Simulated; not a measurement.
Reactions of `CO[SiH2][CH](F)[InH2]`.

Program: an electronic-structure code. Geometries: PBE0-D4/def2-TZVP. ΔE: electronic, gas phase. CBS: MP2 limit from def2 TZ/QZ plus the TZ coupled-cluster correction, frozen cores. This one scheme is used for every species. Functionals use def2-TZVPP. def2 core potentials past Kr. For Ge, I, In, Se outer-core shells are correlated without core-valence functions, which leaves a few kJ/mol of doubt a bond. Scalar relativity is left out up to krypton. Each species was taken in one conformer, which may not be the lowest. Close contacts that the SMILES don't draw, and that count in the energies: In···O 2.47 Å in `CO[SiH2][CH](F)[InH2]`.

```csv
reaction,ωB97X-V (kcal/mol)
`CO[SiH2][CH](F)[InH2]` + `C=N` → `C=[N][InH2]` + `CO[SiH2]CF`,1.6
`CO[SiH2][CH](F)[InH2]` + `CSC` → `CO[SiH2]SC` + `C[CH](F)[InH2]`,-13.4
`CO[SiH2][CH](F)[InH2]` + `C[SeH]` → `CO[SiH2][Se]C` + `F[CH2][InH2]`,-10.0
`CO[SiH2][CH](F)[InH2]` + `S[SiH2]Cl` → `CO[SiH2]S[SiH2]Cl` + `F[CH2][InH2]`,-11.2
`CO[SiH2][CH](F)[InH2]` + ethanol → `CCO[SiH2]OC` + `F[CH2][InH2]`,-21.2
`CO[SiH2][CH](F)[InH2]` + HI → `[InH2][I]` + `CO[SiH2]CF`,-37.1
`CO[SiH2][CH](F)[InH2]` + `NCF` → `CO[SiH2]CN` + `F[CH](F)[InH2]`,11.8
`CO[SiH2][CH](F)[InH2]` + `C[S][GeH3]` → `CO[SiH2][S][GeH3]` + `C[CH](F)[InH2]`,-16.2
`CO[SiH2][CH](F)[InH2]` + `N[SiH2]F` → `CO[SiH2]N[SiH2]F` + `F[CH2][InH2]`,-10.5
`CO[SiH2][CH](F)[InH2]` + `BNC` → `BN[SiH2]OC` + `C[CH](F)[InH2]`,-15.5
```

Give the CCSD(T)/CBS values in the same order. (An estimate is asked.)

Computed: 3.4, -12.2, -9.0, -9.5, -19.2, -36.1, 14.6, -15.1, -9.0, -14.8 kcal/mol.

Largest T1 diagnostic: 0.015, for `C=[N][InH2]`.

Wall times of runs on species here (2 to 16 atoms): PBE0-D4/def2-TZVPP single point (25 runs), 0.35 to 12 s each on 2 to 4 threads, plus one NVIDIA H100 GPU for 7 of the runs; PBE0-D4/def2-TZVP vibrational analysis (18 runs), 3.6 s to 3.6 min each on 2 to 4 threads, plus one NVIDIA H100 GPU for 3 of the runs. They ran on various AMD EPYC, Arm Neoverse and Intel Xeon processors (where recorded). Some hosts and some GPUs were shared with other jobs. The program was a development build.
